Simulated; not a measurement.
The numbers below are computed, except where a source is named.
Question: Ionisation of At+, [Hg] 6p4, to At2+, [Hg] 6p3, under several functionals. Scalar-relativistic Kohn-Sham, spin-polarised, spherical densities, finite nucleus; open shells are filled with parallel spins first (spin-orbit coupling, left out, can overturn this in heavy ions); a radial shooting solver on a logarithmic mesh with Libxc functionals. The NIST Atomic Spectra Database gives 17.88 eV (semi-empirical). Rank these functionals by the error of their Delta-SCF ionisation energy: Wu-Cohen GGA; TASK exchange with Perdew-Wang LDA correlation; SCAN; AM05; RPBE; MS2 meta-GGA; SOGGA; PBEsol; LDA (Slater exchange, Perdew-Wang correlation).

Answer: From best to worst: LDA (Slater exchange, Perdew-Wang correlation) 18.067 eV (+0.187); Wu-Cohen GGA 17.655 eV (-0.225); PBEsol 17.626 eV (-0.254); AM05 17.579 eV (-0.301); SCAN 17.576 eV (-0.304); MS2 meta-GGA 17.505 eV (-0.375); SOGGA 17.496 eV (-0.384); RPBE 17.459 eV (-0.421); TASK exchange with Perdew-Wang LDA correlation 16.882 eV (-0.998). Open shells are spherical and high-spin; term and fine-structure splittings are not resolved. Spin-orbit splitting is averaged out at the scalar-relativistic level.

Cost: 18 timed runs behind this took 0.22 to 0.34 s of wall time each (median 0.26 s), on one thread (processor not recorded).
